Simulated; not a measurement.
Reactions of CHF3Te (`FC(F)(F)[TeH]`).

Gas-phase electronic energies from the program, PBE0-D4/def2-TZVP geometries. CCSD(T)/CBS adds triple-zeta CCSD(T) − MP2 to the extrapolated MP2 energy (def2 sets, frozen cores). This one scheme is used for every species, atoms too. No spin–orbit coupling; open shells (•) take unrestricted orbitals. Spin–orbit coupling would lower the free atoms: a little for C, F; strongly for Te. Elements past krypton have def2 core potentials. For Se, Te outer-core shells are correlated without core-valence functions, so the limit isn't a true one: a few kJ/mol of doubt a bond, and 10 to 20 or more in all where bonds break to atoms. Scalar relativity is left out up to krypton. One conformer a species, not always the lowest.

Question: Order these by ΔE at CCSD(T)/CBS, lowest first. (An estimate is asked.)
A. `FC(F)(F)[TeH]` + `C[SeH]` → `C[Se]C(F)(F)F` + H₂Te
B. `FC(F)(F)[TeH]` + PH₃ → `P[TeH]` + trifluoromethane
C. `FC(F)(F)[TeH]` + `OC(F)F` → `FC(F)OC(F)(F)F` + H₂Te
D. `FC(F)(F)[TeH]` + `BCl` → `ClB[TeH]` + trifluoromethane
E. `FC(F)(F)[TeH]` + `OC=S` → `OC(=S)[TeH]` + trifluoromethane
F. `FC(F)(F)[TeH]` + `C#CC` → `C#CC[TeH]` + trifluoromethane
G. `FC(F)(F)[TeH]` → C• + 3 F• + H• + Te•
H. `FC(F)(F)[TeH]` + `CSBO[SiH3]` → `CSB[TeH]` + `FC(F)(F)O[SiH3]`

Answer: D (-129.4 kJ/mol), B (-96.5 kJ/mol), E (-37.5 kJ/mol), F (-25.4 kJ/mol), A (-11.4 kJ/mol), C (+0.6 kJ/mol), H (+17.6 kJ/mol), G (+1989.1 kJ/mol).

Largest T1 diagnostic: 0.018, for `OC=S`.

Wall-clock times of runs on species here (3 to 12 atoms): PBE0-D4/def2-TZVP relaxation (18 runs), 1.4 to 81 s each on 2 to 4 threads, plus one NVIDIA H100 GPU for one of the runs; PBE0-D4/def2-TZVP vibrational analysis (17 runs), 1.5 s to 2.8 min each on 2 to 4 threads. They ran on various AMD EPYC, Arm Neoverse and Intel Xeon processors (where recorded). Some hosts and some GPUs were shared, so the times are rough. The program was a development build.
